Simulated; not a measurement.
Reactions of CH7NSeSi, SMILES `NC[Se][SiH3]`.

Computed with an electronic-structure code on PBE0-D4/def2-TZVP structures; ΔE is electronic, products minus reactants. CBS: MP2 limit from def2 TZ/QZ plus the TZ coupled-cluster correction, frozen cores. This one scheme is used for every species. Functionals use def2-TZVPP. Elements past krypton have def2 core potentials. For Ge, Se, Te outer-core shells are correlated without core-valence functions, which leaves a few kJ/mol of doubt a bond. Scalar relativity is left out up to krypton. One conformer a species, not always the lowest.

```
                                                                             reaction  B2PLYP (eV)  PBE0-D4 (eV)  ωB97X-V (eV)  MP2/CBS(def2) (eV)
                               `NC[Se][SiH3]` + `C[SeH]` → `C[Se][Se][SiH3]` + CH₃NH₂        -0.57         -0.58         -0.52               -0.58
                       `NC[Se][SiH3]` + `BN[SiH2]C` → `BN([SiH3])[SiH2]C` + `NC[SeH]`         0.29          0.37          0.29                0.31
                        `NC[Se][SiH3]` + `OB(O)[TeH]` → `OB(O)[Te][SiH3]` + `NC[SeH]`         0.02          0.02          0.04                0.01
`NC[Se][SiH3]` + `[NH2][GeH2][CH2][SiH3]` → `[SiH3]C[Se][SiH3]` + `N[CH2][GeH2][NH2]`         0.33          0.36          0.35                0.35
                                                   `NC[Se][SiH3]` → `NC([SiH3])[SeH]`         0.85          0.88          0.85                0.89
                                      `NC[Se][SiH3]` + `BN` → `NB[Se][SiH3]` + CH₃NH₂        -0.96         -0.99         -0.94               -1.00
                                          `NC[Se][SiH3]` + H–F → `FC[Se][SiH3]` + NH₃         0.13          0.20          0.14                0.33
          `NC[Se][SiH3]` + `[OH][GeH]([F])[F]` → `[F][GeH]([F])[O][SiH3]` + `NC[SeH]`        -0.34         -0.15         -0.28               -0.23
                                                     `NC[Se][SiH3]` → `N[SiH2]C[SeH]`        -0.64         -0.56         -0.61               -0.67
                            `NC[Se][SiH3]` + `O[SiH3]` → `O[SiH2][Se][SiH3]` + CH₃NH₂        -1.13         -1.19         -1.13               -1.20
```

Task: Give the CCSD(T)/CBS values in the same order. (Estimate.)

Result: The calculation gave: -0.56, 0.29, 0.03, 0.33, 0.85, -0.99, 0.25, -0.28, -0.65, -1.17 eV.

Largest T1 diagnostic: 0.012, for `BN`.

Wall-clock times of runs on species here (2 to 15 atoms): PBE0-D4/def2-TZVPP single point (23 runs), 0.15 to 5 s each on 2 to 4 threads, plus one NVIDIA H100 GPU for one of the runs; wB97X-V/def2-TZVPP single point (23 runs), 0.4 to 11 s each on 2 to 4 threads, plus one NVIDIA H100 GPU for one of the runs; PBE0-D4/def2-TZVP vibrational analysis (14 runs), 1.2 s to 3.8 min each on 2 to 4 threads, plus one NVIDIA H100 GPU for one of the runs; CCSD(T)/def2-TZVPP single point (22 runs), 0.25 s to 5.2 min each on 2 to 4 threads, plus one NVIDIA H100 GPU for 3 of the runs. They ran on various AMD EPYC, Arm Neoverse and Intel Xeon processors (where recorded). Some hosts and some GPUs were shared with other jobs. The program was a development build.
